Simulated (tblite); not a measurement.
Compound: C5H8FGeN.
SMILES with atom numbers: `[H]/[N:1]=[C:2]1\[CH2:3][CH2:4][CH:5]=[C:6]1[GeH2:7][F:8]` (hydrogens: H9 on N1; H10, H11 on C3; H12, H13 on C4; H14 on C5; H15, H16 on Ge7)

Computed with GFN2-xTB (tblite), gas phase: L-BFGS steps from a force-field or distance-geometry start until the largest atomic force falls under 0.01 eV/Å.

Step 8: E = -662.7413 eV
```
atom  x, y, z in Å  |  force x, y, z in eV/Å
N1      0.1996    2.1235   -0.3021    0.074   0.035   0.034
C2     -0.2334    0.9841   -0.0082   -0.288   0.039   0.197
C3     -1.6372    0.4978    0.3094   -0.117  -0.148  -0.063
C4     -1.6314   -0.8412   -0.4440   -0.049  -0.008  -0.068
C5     -0.2119   -1.2731   -0.2501   -0.090  -0.013   0.012
C6      0.5888   -0.2323   -0.0143   -0.217   0.083   0.018
Ge7     2.4636   -0.3168    0.3642    0.260   0.049   0.234
F8      3.2613    0.9043   -0.5474    0.186   0.089  -0.064
H9     -0.5134    2.8497   -0.3449    0.089   0.068   0.084
H10    -2.4643    1.1638    0.0618    0.174   0.060  -0.208
H11    -1.6846    0.2972    1.3879    0.003   0.039  -0.116
H12    -2.3719   -1.5677   -0.1273   -0.070  -0.086   0.259
H13    -1.7976   -0.6628   -1.5114   -0.056   0.029  -0.012
H14     0.1112   -2.2936   -0.2910   -0.002  -0.246  -0.139
H15     2.8171   -0.0314    1.8010    0.029   0.108  -0.062
H16     3.0965   -1.5926   -0.0953    0.074  -0.096  -0.105
```

Step 9: E = -662.7601 eV
```
atom  x, y, z in Å  |  force x, y, z in eV/Å
N1      0.2026    2.1182   -0.2839    0.117  -0.105   0.003
C2     -0.2372    0.9754   -0.0068   -0.165   0.224   0.278
C3     -1.6429    0.4983    0.3031   -0.123  -0.150  -0.072
C4     -1.6420   -0.8407   -0.4469    0.051  -0.069  -0.048
C5     -0.2226   -1.2745   -0.2557    0.057  -0.038   0.044
C6      0.5842   -0.2427   -0.0049   -0.164   0.235  -0.024
Ge7     2.4702   -0.3180    0.3689    0.119   0.087   0.176
F8      3.2842    0.8979   -0.5387    0.136   0.089  -0.080
H9     -0.5052    2.8469   -0.3388    0.043   0.084   0.105
H10    -2.4607    1.1712    0.0512    0.117   0.085  -0.241
H11    -1.7003    0.3060    1.3832    0.023   0.009  -0.135
H12    -2.3694   -1.5682   -0.1110   -0.161  -0.126   0.231
H13    -1.8128   -0.6781   -1.5166   -0.076   0.053   0.034
H14     0.1139   -2.2894   -0.3025   -0.070  -0.322  -0.152
H15     2.8278   -0.0074    1.7983    0.022   0.058  -0.054
H16     3.1026   -1.5861   -0.1105    0.075  -0.114  -0.064
```

Step 10: E = -662.7802 eV
```
atom  x, y, z in Å  |  force x, y, z in eV/Å
N1      0.2077    2.1116   -0.2632    0.091  -0.173  -0.002
C2     -0.2444    0.9690    0.0005    0.012   0.281   0.279
C3     -1.6518    0.4970    0.2945   -0.091  -0.083  -0.074
C4     -1.6540   -0.8427   -0.4508    0.124  -0.157   0.021
C5     -0.2326   -1.2774   -0.2612    0.199  -0.051   0.059
C6      0.5764   -0.2504    0.0055   -0.056   0.265  -0.037
Ge7     2.4792   -0.3178    0.3767   -0.063   0.100   0.012
F8      3.3130    0.8921   -0.5300    0.069   0.069  -0.077
H9     -0.4942    2.8444   -0.3298    0.029   0.096   0.116
H10    -2.4545    1.1813    0.0345    0.028   0.094  -0.266
H11    -1.7182    0.3162    1.3754    0.010  -0.032  -0.122
H12    -2.3691   -1.5706   -0.0883   -0.185  -0.110   0.149
H13    -1.8320   -0.6946   -1.5222   -0.094   0.049   0.092
H14     0.1154   -2.2900   -0.3187   -0.147  -0.279  -0.153
H15     2.8407    0.0214    1.7946    0.027   0.013  -0.005
H16     3.1110   -1.5806   -0.1290    0.048  -0.081   0.006
```

Step 11: E = -662.7973 eV
```
atom  x, y, z in Å  |  force x, y, z in eV/Å
N1      0.2135    2.1052   -0.2449    0.035  -0.122   0.018
C2     -0.2515    0.9666    0.0127    0.129   0.182   0.189
C3     -1.6615    0.4949    0.2852   -0.029   0.011  -0.065
C4     -1.6633   -0.8483   -0.4534    0.150  -0.185   0.105
C5     -0.2376   -1.2809   -0.2651    0.229  -0.045   0.047
C6      0.5684   -0.2532    0.0143    0.064   0.166  -0.024
Ge7     2.4862   -0.3158    0.3837   -0.173   0.090  -0.155
F8      3.3402    0.8882   -0.5238    0.004   0.038  -0.061
H9     -0.4828    2.8433   -0.3193    0.044   0.097   0.116
H10    -2.4481    1.1920    0.0141   -0.038   0.059  -0.267
H11    -1.7341    0.3245    1.3660   -0.036  -0.061  -0.085
H12    -2.3717   -1.5743   -0.0653   -0.133  -0.054   0.043
H13    -1.8510   -0.7085   -1.5253   -0.091   0.012   0.153
H14     0.1137   -2.2955   -0.3363   -0.185  -0.152  -0.136
H15     2.8528    0.0475    1.7913    0.030  -0.022   0.038
H16     3.1192   -1.5770   -0.1454    0.000  -0.013   0.083
```

Q: Estimate the geometry and energy of step 12. (The exact step hangs on the optimiser's Hessian estimate; all steps are aligned on step 11, rigid shifts and turns removed.)

A: E = -662.8104 eV, largest force 0.294 eV/Å
```
atom  x, y, z in Å  |  force x, y, z in eV/Å
N1      0.2186    2.1006   -0.2314   -0.004  -0.009   0.051
C2     -0.2561    0.9668    0.0262    0.148   0.027   0.055
C3     -1.6693    0.4934    0.2768    0.035   0.077  -0.043
C4     -1.6676   -0.8563   -0.4531    0.118  -0.122   0.158
C5     -0.2372   -1.2842   -0.2670    0.159  -0.026   0.023
C6      0.5631   -0.2523    0.0203    0.139   0.011  -0.007
Ge7     2.4892   -0.3125    0.3864   -0.170   0.079  -0.226
F8      3.3607    0.8866   -0.5207   -0.046   0.014  -0.049
H9     -0.4727    2.8442   -0.3090    0.068   0.081   0.111
H10    -2.4434    1.2009   -0.0069   -0.052  -0.013  -0.242
H11    -1.7466    0.3295    1.3571   -0.094  -0.062  -0.046
H12    -2.3760   -1.5780   -0.0470   -0.039   0.002  -0.042
H13    -1.8668   -0.7183   -1.5244   -0.064  -0.042   0.195
H14     0.1087   -2.3031   -0.3523   -0.171  -0.015  -0.107
H15     2.8624    0.0664    1.7894    0.020  -0.052   0.031
H16     3.1253   -1.5748   -0.1559   -0.046   0.050   0.138
```

The energy changes by -0.0131 eV. The first-order estimate −F·Δx gives -0.0184 eV and the mean of the old and new forces, exact on a quadratic surface, -0.0130 eV. The step makes an angle of 67° with the force vector and moves no atom by more than 0.023 Å.

What follows is the cost of the whole relaxation. Time: 1.4 s. Hardware: an Arm Neoverse N1 with one thread, shared host with 64 logical CPUs at a one-minute load of 58.
